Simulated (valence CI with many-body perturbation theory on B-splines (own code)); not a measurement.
# Level structure of Th X

Method: relativistic CI+MBPT: three valence electrons over a frozen Dirac-Fock core [Xe] 4f14 5d10, a basis of 7 s, 7 p, 7 d, 7 f, 4 g, 2 h functions for each j, with the one-electron correlation potential Σ1 (screened to all orders), the two-electron term Σ2, the three-electron term Σ3, Breit, model QED; selected single and double excitations, second order for the rest, scaled by the run's own slope (own B-spline code, finite nucleus).

No measured levels were compared; by estimate levels hold to about 250 cm⁻¹ or 0.2 % of their energy and the worst to 1 %, as in measured heavy ions of charge 2 to 7; those with d or f electrons hold less well. Excitations out of the core, of the other parity, are not computed and may begin above about 59.4 eV (a cautious bound); beyond it only levels of the ground parity were kept, without lifetimes.

Levels 136 to 172 of 172, with energies above the lowest level, (6s^2 6p1/2) J=1/2. "Leading %" is the weight of the configuration and term that name the level; weights of strongly mixed levels are sums over their largest components and can fall short. In the jj column 3d3/2^4 stands for four electrons in 3d with j = 3/2.

```
No.  Configuration  Term     J  E (eV)  Leading %                Leading jj  Second component
136          5f²6p   ²I°  13/2  80.480         32      5f7/2^2 6p1/2 (49 %)    28 % 5f²6p ⁴I°
137          5f²6p   ⁴G°  11/2  80.583         35      5f7/2^2 6p1/2 (57 %)    19 % 5f²6p ²H°
138         5f6s6d   ²H°   9/2  80.690         57     5f7/2 6s 6d5/2 (36 %)   10 % 5f6s6d ²G°
139         5f6s6d   ²H°  11/2  80.709         55     5f7/2 6s 6d5/2 (28 %)    15 % 5f²6p ²H°
140         5f6s6d   ⁴P°   5/2  80.712         32     5f7/2 6s 6d5/2 (38 %)   20 % 6s6p7s ⁴P°
141         6s6p7s   ²P°   3/2  80.846         25        6s 6p3/2 7s (35 %)   23 % 5f6s6d ²P°
142         5f6s6d   ²D°   5/2  80.946         32     5f7/2 6s 6d5/2 (59 %)   30 % 5f6s6d ²F°
143          5f²6p   ⁴D°   7/2  80.996         27  5f5/2 5f7/2 6p1/2 (43 %)    14 % 5f²6p ²F°
144          5f²6p   ⁴D°   1/2  81.299         53      5f5/2^2 6p1/2 (65 %)    19 % 5f²6p ²P°
145          5f²6p   ⁴D°   3/2  81.402         24  5f5/2 5f7/2 6p1/2 (56 %)   12 % 6s6p7s ²P°
146          5f²6p   ²H°   9/2  81.422         30      5f7/2^2 6p1/2 (86 %)    18 % 5f²6p ⁴G°
147          5f²6p   ⁴P°   1/2  81.546         39  5f5/2 5f7/2 6p1/2 (86 %)    31 % 5f²6p ²S°
148          5f²6p   ²F°   5/2  81.613         28  5f5/2 5f7/2 6p1/2 (68 %)    12 % 5f²6p ⁴D°
149         5f6s6d   ²F°   7/2  81.687         20      5f7/2^2 6p1/2 (49 %)    14 % 5f²6p ²G°
150          5f²6p   ²P°   3/2  81.806         15  5f5/2 5f7/2 6p1/2 (49 %)    13 % 5f²6p ⁴D°
151         5f6s6d   ²F°   5/2  81.986         36      5f5/2 6p3/2^2 (43 %)    29 % 5f6p² ²F°
152          5f²6p   ²K°  13/2  82.012         55  5f5/2 5f7/2 6p1/2 (52 %)    30 % 5f²6p ²I°
153         5f6s6d   ²H°  11/2  82.067         40     5f7/2 6s 6d5/2 (29 %)    20 % 5f²6p ²I°
154         5f6s6d   ²P°   3/2  82.267         22      5f7/2^2 6p1/2 (40 %)    22 % 5f²6p ⁴D°
155         5f6s6d   ²P°   1/2  82.357         66     5f7/2 6s 6d5/2 (63 %)   22 % 6s6p7s ²P°
156         5f6s6d   ²H°   9/2  82.535         27      5f5/2 6p3/2^2 (44 %)    24 % 5f6p² ²H°
157          5f²6p   ²F°   5/2  82.771         32      5f7/2^2 6p1/2 (82 %)    24 % 5f²6p ⁴D°
158          5f²6p   ⁴S°   3/2  82.895         20      5f7/2^2 6p1/2 (44 %)    14 % 5f²6p ⁴P°
159          5f6p²   ²F°   7/2  82.952         20      5f5/2 6p3/2^2 (22 %)   13 % 5f6s6d ²F°
160         5f6s6d   ²G°   9/2  82.963         36     5f7/2 6s 6d5/2 (32 %)    14 % 5f6p² ²G°
161          5f6p²   ²F°   7/2  83.434         32      5f7/2 6p3/2^2 (53 %)    25 % 5f6p² ²G°
162         5f6s6d   ²D°   3/2  83.462         38     5f5/2 6s 6d5/2 (25 %)    18 % 5f6p² ²D°
163          5f6p²   ²F°   5/2  83.541         62      5f5/2 6p3/2^2 (79 %)    12 % 5f6p² ⁴F°
164         5f6s6d   ²P°   1/2  83.790         25      5f5/2 6p3/2^2 (26 %)    21 % 5f6p² ²P°
165         6s6p7s   ²P°   3/2  83.912         68        6s 6p3/2 7s (76 %)   11 % 6s6p7s ⁴P°
166         5f6s6d   ²H°  11/2  83.933         27  5f5/2 5f7/2 6p1/2 (31 %)    23 % 5f²6p ²I°
167         6s6p7s   ²P°   1/2  84.052         48        6s 6p3/2 7s (49 %)   24 % 5f6s6d ²P°
168          5f6p²   ²F°   7/2  84.294         59      5f7/2 6p3/2^2 (71 %)    13 % 5f6p² ⁴F°
169         5f6s6d   ²D°   5/2  84.395         24      5f7/2 6p3/2^2 (44 %)    22 % 5f6p² ²D°
170         5f6s6d   ²P°   3/2  85.099         31     5f7/2 6s 6d5/2 (23 %)    23 % 5f6p² ²P°
171          6s²8p   ²P°   1/2  85.690         71         6s^2 8p1/2 (71 %)    13 % 5f²6p ²P°
172          5f²6p   ²P°   1/2  85.758         76      5f7/2^2 6p1/2 (55 %)    11 % 6s²8p ²P°
```

Where two levels of one J and parity lie close, their mixing, g and order are uncertain.

The run behind this needed 2.2 min of wall time on one thread of Intel Xeon at 2.3 GHz. The host was shared with other jobs, which can slow a run.
